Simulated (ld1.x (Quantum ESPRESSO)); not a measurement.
Building the RRKJ potential for iridium (Ir) (PBE, fully relativistic).

iridium (Ir), norm-conserving RRKJ (Kleinman–Bylander form), made with ld1.x (Quantum ESPRESSO) 7.5 (PBE, fully relativistic). Core [Xe] 4f14, reference 5d7 6s1 6p0 (charge +1). Waves: 6s (bound): rc 1.80 bohr; 6p (bound, empty): rc 2.20 bohr; 5d (bound): rc 1.65 bohr. Local part: the d channel. Core correction: none. rho0 = 0.005.

Open shells are filled in proportion to 2j + 1 (rel_dist='average').

Q: Does the generator finish with these settings?

A: No. ld1.x (Quantum ESPRESSO) 7.5 stopped with "compute_chi: n is too large": the Bessel-function wave could not be built (negative determinant in compute_phi), and the routine for χ then failed on it.

Cost: the calculation behind this lasted 0.62 s of wall time on one thread (processor not recorded).
